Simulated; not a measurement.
Basis-set extrapolation for `C=C(C)C(=O)OC1CCCCO1` (PBE0-D4/def2-TZVP geometry, frozen core). Multiplicity 1, RHF reference.

```
                      def2-TZVPP   def2-QZVPP
                 HF  -573.778105  -573.803397
    MP2 correlation    -2.185367    -2.335467
CCSD(T) correlation    -2.351880      not run
```

Energies in hartree. Use E(X) = E(∞) + A·exp(−7.88·√X) for Hartree–Fock and E(X) = E(∞) + B·X^(−2.97) for correlation, with X = 3 and 4, and add CCSD(T) minus MP2 of the smaller set to the MP2 limit.

**Question.** What is the CCSD(T) energy at the basis-set limit?

**Answer.** HF limit: -573.803397 + (-0.025292) × 0.13774 = -573.80688. MP2 limit: -2.335467 + (-0.150100) × 0.74074 = -2.44665. Higher-order term: -2.351880 − (-2.185367) = -0.16651. Total: -576.42004 hartree, 182.0 kcal/mol below CCSD(T)/def2-TZVPP.

Wall times of runs on this molecule (26 atoms): PBE0-D4/def2-TZVPP single point, 6.5 s; CCSD(T)/def2-TZVPP single point, 4.5 min. They ran on one NVIDIA H100 GPU, with 6 threads (processor not recorded). Some GPUs were shared, so the times are rough. The program was a development build.
